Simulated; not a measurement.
The numbers below are computed, except where a source is named.
Question: Po XV, 70 electrons, occupied as [Xe] 4f14 5d2 (the NIST ground configuration). Code: a radial shooting solver on a logarithmic mesh with Libxc functionals. Model: scalar-relativistic Kohn-Sham, LDA (Slater exchange, VWN5 correlation), spin-polarised, spherical densities, finite nucleus; open shells are filled with parallel spins first (spin-orbit coupling, left out, can overturn this in heavy ions); Fermi nuclear charge, rms radius 5.5628 fm. Some entries of the table are withheld. Estimate them.

| orbital | occ. | eigenvalue (hartree) | <1/r> (bohr^-1) | <r> (bohr) |
|---|---|---|---|---|
| 1s up | 1 | -3432.849 | 105.1 | 0.01555 |
| 1s down | 1 | -3432.849 | 105.1 | 0.01555 |
| 2s up | 1 | -627.9385 | 24.71 | 0.06543 |
| 2s down | 1 | -627.9255 | 24.71 | 0.06543 |
| 2p up | 3 | -537.5811 | 21.54 | 0.05969 |
| 2p down | 3 | -537.5699 | 21.54 | 0.05969 |
| 3s up | 1 | -159.8627 | 9.156 | 0.1688 |
| 3s down | 1 | -159.8556 | 9.156 | 0.1688 |
| 3p up | 3 | -134.1233 | 8.240 | 0.1711 |
| 3p down | 3 | -134.1158 | 8.240 | 0.1711 |
| 3d up | 5 | -108.5880 | 7.721 | 0.1551 |
| 3d down | 5 | -108.5776 | 7.721 | 0.1551 |
| 4s up | 1 | -44.61116 | 3.965 | 0.3698 |
| 4s down | 1 | -44.59772 | 3.965 | 0.3698 |
| 4p up | 3 | -36.15498 | 3.554 | 0.3947 |
| 4p down | 3 | -36.14127 | 3.554 | 0.3947 |
| 4d up | 5 | -26.59809 | 3.206 | 0.4127 |
| 4d down | 5 | -26.58189 | 3.207 | 0.4125 |
| 4f up | 7 | -16.09002 | 2.842 | 0.4230 |
| 4f down | 7 | -16.07093 | 2.844 | 0.4224 |
| 5s up | 1 | (1) | 1.768 | 0.7789 |
| 5s down | 1 | (2) | 1.773 | 0.7775 |
| 5p up | 3 | -12.97471 | (3) | 0.8597 |
| 5p down | 3 | -12.89066 | (4) | 0.8584 |
| 5d up | 2 | -9.87701 | 1.342 | 0.9806 |
| 5d down | 0 | -9.78637 | 1.344 | 0.9802 |

Answer: 
(1) 5s up eigenvalue (hartree): -15.59056
(2) 5s down eigenvalue (hartree): -15.51678
(3) 5p up <1/r> (bohr^-1): 1.567
(4) 5p down <1/r> (bohr^-1): 1.571

The run behind this took 0.25 s on one thread (processor not recorded).
